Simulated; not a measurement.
The numbers below are computed, except where a source is named.
All-electron atom: the hassium ion Hs10+ in [Xe] 4f14 5d10 5f12 6s1.5 6p6 6d0.5 (fractional occupations, a model configuration).

Code: a radial shooting solver on a logarithmic mesh with Libxc functionals. Model: scalar-relativistic Kohn-Sham, B86b exchange with PBE correlation, spin-unpolarised, spherical densities, finite nucleus; Fermi nuclear charge, rms radius 5.97 fm (estimated from 0.836 A^(1/3) + 0.57 fm).

Energy parts (Ry):
total: -84997.5474
kinetic: 109181.3245
electron-nucleus: -222372.6047
Hartree: 29458.2071
exchange-correlation: -1264.4742

Orbitals (lengths in bohr, moments of r in powers of bohr; <r^-3> diverges for s and p1/2):
orbital  occ.  eigenvalue (Ry)  <r^-3>      <r>
1s          2        -12811.01       -  0.01051
2s          2        -2571.392       -  0.04408
2p          6        -1984.124   97450  0.04358
3s          2        -690.6620       -   0.1147
3p          6        -533.0433   25240   0.1231
3d         10        -429.6576    2338   0.1133
4s          2        -201.4637       -   0.2448
4p          6        -150.3552    7206   0.2719
4d         10        -110.9615   626.2   0.2806
4f         14        -73.28640   146.6   0.2677
5s          2        -58.87469       -   0.4866
5p          6        -42.00563    2008   0.5578
5d         10        -27.84379   153.2   0.6304
6s        1.5        -18.77043       -   0.9835
5f         12        -14.69210   25.66   0.7588
6p          6        -13.98198   452.5    1.174
6d        0.5         -9.83654   29.38    1.436

The highest occupied level is 6d at -133.83 eV. The electron density at the nucleus is 2.821e+07 e/bohr^3 (large components only). The density falls to 0.001 e/bohr^3 at r = 2.54 bohr.

The run behind this took 0.19 s (wall time) on one thread (processor not recorded).
